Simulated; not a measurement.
The numbers below are computed, except where a source is named.
Species: W65+. Configuration: [He] 2s2 2p4 3d1 (not the ground configuration). Code: a radial shooting solver on a logarithmic mesh with Libxc functionals. Model: scalar-relativistic Kohn-Sham, PBE, spin-polarised, spherical densities, point nucleus; open shells are filled with parallel spins first (spin-orbit coupling, left out, can overturn this in heavy ions).

Unscreened Slater integrals over Kohn-Sham orbitals (eV). They are taken over the spin-up orbitals.

\begin{tabular}{lr}
integral & value \\ \hline
F0(3d,3d) & 160.64 \\
F2(3d,3d) & 83.967 \\
F4(3d,3d) & 54.556 \\
F0(3d,2p) & 200.98 \\
F2(3d,2p) & 64.862 \\
G1(3d,2p) & 63.091 \\
G3(3d,2p) & 36.503 \\
F0(3d,2s) & 198.54 \\
G2(3d,2s) & 56.745 \\
F0(3d,1s) & 208.70 \\
G2(3d,1s) & 1.5345 \\
F0(2p,2p) & 368.12 \\
F2(2p,2p) & 174.63 \\
F0(2p,2s) & 341.71 \\
G1(2p,2s) & 194.95 \\
F0(2p,1s) & 500.59 \\
G1(2p,1s) & 97.659 \\
F0(2s,2s) & 325.26 \\
F0(2s,1s) & 461.03 \\
G0(2s,1s) & 48.202 \\
F0(1s,1s) & 1412.5 \\
\end{tabular}

Derived for the open shells (J is the average intra-shell exchange parameter used in DFT+U). 2p: J = F2/5 = 34.93 eV. 3d: Racah B = F2/49 - 5 F4/441 = 1.095 eV, C = 35 F4/441 = 4.330 eV, C/B = 3.95, F4/F2 = 0.650, J = (F2 + F4)/14 = 9.895 eV.

Run time: the run behind this took 0.13 s of wall time on one thread (processor not recorded).
